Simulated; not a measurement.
Correlation energies from several functionals, in hartree. Species: Pd [Kr] 4d10; Ne [Ne]. Calculated with a radial shooting solver on a logarithmic mesh with Libxc functionals: non-relativistic Kohn-Sham, exchange-only LDA, spin-polarised, spherical densities, point nucleus. Every spin shell is full or empty, so the densities are truly spherical. Functionals are evaluated on that one density, not self-consistently.

| functional | Pd | Ne |
|---|---|---|
| PW92 | -4.3376 | -0.73854 |
| PZ | -4.3355 | -0.73593 |
| Wigner | -2.4549 | -0.51439 |
| PBE | -2.4092 | -0.34542 |
| PBEsol | -2.7306 | -0.40698 |
| P86 | -2.7305 | -0.38368 |
| AM05 | -4.0333 | -0.66351 |
| TPSS | -2.4110 | -0.34881 |
| revTPSS | -2.4420 | -0.35976 |
| r2SCAN | -2.4311 | -0.34572 |
| B95 | -2.9180 | -0.38630 |
| Tao-Mo | -2.3244 | -0.30963 |

Timing: of two timed runs behind this, the shorter took 0.14 s of wall time and the longer 0.29 s, on one thread (processor not recorded).
